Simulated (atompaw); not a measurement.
Cm (Z = 96): PAW (atompaw) pseudisation with PBE, scalar-relativistic reference atom.

- Element: Cm
- Generator: atompaw 4.2.0.5
- Type: PAW
- Functional: PBE
- Relativity: scalar-relativistic
- Frozen core: [Xe] 4f14 5d10
- Valence charge: 18
- Reference configuration: 5f7 6s2 6p6 6d1 7s1 7p0 (charge +1)
- Partial waves: 6s (bound): rc 2.45 bohr; 7s (bound): rc 2.65 bohr; 6p (bound): rc 2.15 bohr; 7p (bound, empty): rc 2.65 bohr; 6d (bound): rc 2.65 bohr; 6d channel at 0.55 Ry: rc 2.65 bohr; 5f (bound): rc 1.45 bohr; 5f channel at -0.05 Ry: rc 2.65 bohr
- Local potential: bessel scheme, radius 2.00 bohr
- Core correction: smooth core density matched at 1.60 bohr
- Augmentation charge: besselshape compensation charge, radius 2.00 bohr; PAW radius 2.65 bohr; waves and projectors: custom polynom gramschmidtortho

All-electron outer shells of the reference configuration (PBE, scalar-relativistic, ld1.x):

| shell | level (eV) | outermost node (bohr) | outermost maximum (bohr) |
| --- | --- | --- | --- |
| 5p | -253.91 | 0.38 | 0.65 |
| 5d | -127.46 | 0.40 | 0.73 |
| 6s | -62.49 | 0.72 | 1.23 |
| 6p | -32.38 | 0.82 | 1.49 |
| 5f | -13.21 | 0.40 | 0.91 |
| 7s | -9.89 | 1.60 | 3.11 |
| 6d | -7.83 | 0.98 | 2.19 |
| 7p | -5.48 | 2.03 | 4.26 |

**Question.** Does the generator finish with these settings?

**Answer.** Yes, a potential is produced.

**Question.** Estimate the cutoffs (Ry, on a coarse ladder) from which the occupation-weighted sum of valence levels, in a spherical-Bessel basis at the reference potential, stays within 10 and 1 mRy of its value at 400 Ry.

**Answer.** 90 Ry and 160 Ry.

**Question.** What does a ghost test show?

**Answer.** No extra level below or beside the all-electron valence levels (s, p, d, f tested).

**Question.** Is the overlap operator S = 1 + Σ q|β⟩⟨β| positive definite (Bessel basis up to 400 Ry)?

**Answer.** Yes: its lowest eigenvalue is 0.39 (f channel).

**Question.** Which valence shell sets the plane-wave cutoff?

**Answer.** 5f: its level needs 100 Ry to come within 1 mRy, against 15 Ry for 6s.

The atompaw run behind this took 10 s (wall time) on one thread (processor not recorded).
